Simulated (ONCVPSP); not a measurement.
## Pu (Z = 94): variants of one ONCV potential

Base potential:

* Element: Pu
* Generator: ONCVPSP 4.0.1
* Type: optimised norm-conserving Vanderbilt (ONCV)
* Functional: PBE
* Relativity: scalar-relativistic
* Frozen core: [Xe] 4f14 5d10
* Valence charge: 16
* Reference configuration: 5f6 6s2 6p6 7s2
* Partial waves: 6s+7s: rc 2.30 bohr, ncon 4, nbas 7, qcut 4.1 1/bohr, 2 projectors; 6p: rc 2.70 bohr, ncon 4, nbas 7, qcut 4.7 1/bohr, 2 projectors, debl 1.1 Ha; d scattering state at 0.02 Ha: rc 2.65 bohr, ncon 4, nbas 9, qcut 3.1 1/bohr, 2 projectors, debl 2.6 Ha; 5f: rc 1.60 bohr, ncon 3, nbas 8, qcut 9.6 1/bohr, 2 projectors, debl 3.5 Ha
* Local potential: polynomial inside 1.55 bohr (lpopt 1, dvloc0 0 Ha)
* Core correction: none

In the d channel the program set the typed energies aside and used 0.050, 2.650 Ha.

All-electron outer shells of the reference configuration (PBE, scalar-relativistic, ld1.x):

| shell | level (eV) | outermost node (bohr) | outermost maximum (bohr) |
| --- | --- | --- | --- |
| 6s | -49.01 | 0.75 | 1.29 |
| 6p | -22.38 | 0.85 | 1.56 |
| 7s | -3.85 | 1.69 | 3.47 |
| 5f | -1.97 | 0.42 | 0.99 |

Cutoffs, loose and tight: the cutoffs (Ha) at which the residual kinetic energy of the hardest occupied pseudo-wave falls to 1 and 0.1 mHa per electron. They do not see the model core or the augmentation charge, which bear on the density cutoff. Test errors are all-electron minus pseudo excitation energies from the reference, over the configurations 5f6 6s2 6p6 7s1; 5f6 6s2 6p6 7s0; 5f5 6s2 6p6 7s0; 5f6 6s2 6p6 6d1 7s0. A dash means not determined; rows that change the core or the reference have their own tests. The largest error is taken over the tests solved by every variant that gives reliable tests at all: 5f6 6s2 6p6 6d1 7s0; 5f6 6s2 6p6 7s0; 5f6 6s2 6p6 7s1.

```csv
change,outcome,"cutoff, loose","cutoff, tight",bound ghosts,GHOST(+) flags above zero,largest test error (meV)
base,"generated, projector energies reset by the program",38 Ha,43 Ha,none,s,-13
s: qcut 2.6,"generated, projector energies reset by the program",38 Ha,43 Ha,none,s,-15
s: qcut 2.9,"generated, projector energies reset by the program",38 Ha,43 Ha,none,s,-15
s: qcut 3.2,"generated, projector energies reset by the program",38 Ha,43 Ha,none,s,-15
s: qcut 3.6,"generated, projector energies reset by the program",38 Ha,43 Ha,none,s,-14
s: qcut 4.2,"generated, projector energies reset by the program",38 Ha,43 Ha,none,s,-13
s: qcut 4.5,"generated, projector energies reset by the program",38 Ha,43 Ha,none,s,-12
s: qcut 4.8,"generated, projector energies reset by the program",38 Ha,43 Ha,none,s,-12
s: qcut 5.3,"generated, projector energies reset by the program",38 Ha,43 Ha,none,s,-11
s: qcut 5.7,"generated, projector energies reset by the program",38 Ha,43 Ha,none,s,-11
s: qcut 6.1,"generated, projector energies reset by the program",38 Ha,43 Ha,none,s,-10
```

Reading the sweep of the qcut of the s channel (base included, trends over the rows without a ghost): The loose cutoff stays near 38 Ha.

Timing: 11 timed runs behind this took 7.3 to 8.7 s of wall time each (median 8.1 s), on one thread (processor not recorded).
